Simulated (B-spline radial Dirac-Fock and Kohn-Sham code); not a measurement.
# Internal conversion coefficients of Es at 61.4 keV

Z = 99 (einsteinium), transition energy 61.4 keV. Calculated with a radial atomic solver, using a Dirac-Hartree-Slater potential of the neutral atom with a Latter tail (no hole, which puts coefficients of high multipoles low close above an edge), finite nucleus with surface currents. The K shell is not open to conversion at this energy. Subshells that would emit electrons below 1 keV are left out.

```
subshell  electron energy (keV)        E1      E4        M2        M4        M5
      L1                  34.58     0.127    1400       602     54300    425000
      L2                  35.39     0.143   58200      47.9      4870     43700
      L3                  40.99     0.134   38500       233    698000  1.26e+07
      M1                  54.45    0.0316     878       173     35000    453000
      M2                  54.83    0.0303   28700      16.5      3500     47400
      M3                  56.15    0.0308   15100      70.9    308000  7.69e+06
      M4                  56.77   0.00482   12500      1.38      5460    168000
      M5                  57.03   0.00532   12500    0.0520     44300  2.91e+06
      N1                  59.54   0.00895     314      50.8     12200    173000
      N2                  59.73   0.00814    9250      4.92      1220     18100
      N3                  60.08   0.00833    4640      20.4     96700  2.59e+06
      N4                  60.38   0.00143    4250     0.456      1950     63300
      N5                  60.44   0.00157    4250    0.0166     15200  1.05e+06
      N6                  60.83  4.30e-05    8.21  0.000405      41.3      3450
      N7                  60.84  5.05e-05    22.6  0.000173      23.9     11900
   total                            0.543  197000      1250  1.32e+06  2.94e+07
```

Task: For a pure M5 transition, what fraction of decays emits a photon?

Result: 1/(1 + α) = 3.40e-08 with the total α = 2.94e+07; the total includes the outer subshells that are not listed.
